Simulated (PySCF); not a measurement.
# Finite-field polarisability of Rh⁺ (rhodium, charge +1)

[Kr] 4d8, high-spin 3F determinant. Calculation: PySCF 2.14, in ANO-RCC-VTZP; the spin-free X2C one-electron Hamiltonian (Gaussian nucleus). Frozen: [Kr]. Energy changes in a uniform field (μhartree):

| axis | F (au) | HF | MP2 | CCSD | CCSD(T) |
| --- | --- | --- | --- | --- | --- |
| x | 0.0044 | -101.289 | -109.751 | -108.240 | -110.351 |
| x | 0.0088 | -405.256 | -439.135 | -433.086 | -441.542 |
| y | 0.0044 | -101.289 | -109.751 | -108.240 | -110.351 |
| y | 0.0088 | -405.256 | -439.135 | -433.086 | -441.542 |
| z | 0.0044 | -101.289 | -109.751 | -108.240 | -110.351 |
| z | 0.0088 | -405.256 | -439.135 | -433.086 | -441.542 |

Question: Derive α along x at CCSD(T) from the two fields.

Answer: With ΔE = −αF²/2 − γF⁴/24, α = −(16 ΔE(F) − ΔE(2F))/(6F²) = 11.40 bohr³.

Question: And the mean polarisability at each level?

Answer: HF 10.46, MP2 11.34, CCSD 11.18, CCSD(T) 11.40 bohr³.

The basis has no added diffuse functions, which lowers α.
